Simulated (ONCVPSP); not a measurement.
## osmium (Os): ONCV pseudisation with PBE, scalar-relativistic reference atom.

Os, optimised norm-conserving Vanderbilt (ONCV), made with ONCVPSP 4.0.1 (PBE, scalar-relativistic). Core [Xe], reference 4f14 5d6 6s2. Waves: 6s: rc 2.00 bohr, ncon 4, nbas 8, qcut 4.2 1/bohr, 2 projectors, debl 3.3 Ha; p scattering state at 0.44 Ha: rc 2.20 bohr, ncon 3, nbas 6, qcut 4.5 1/bohr, 1 projector; 5d: rc 2.25 bohr, ncon 4, nbas 8, qcut 5.9 1/bohr, 2 projectors, debl 1 Ha; 4f: rc 0.65 bohr, ncon 4, nbas 9, qcut 31.3 1/bohr, 2 projectors, debl 3.8 Ha. Local part: polynomial inside 0.50 bohr (lpopt 5, dvloc0 -1 Ha). Core correction: none.

Does this generation succeed?

No. ONCVPSP 4.0.1 stopped with "optimize: ERROR ps0norm > uunorm, code will stop": the continuity conditions at rc already need more norm inside rc than the all-electron wave has, so norm conservation cannot be met. It happened in the s channel.

The ONCVPSP run behind this lasted 0.34 s of wall time on one thread (processor not recorded).
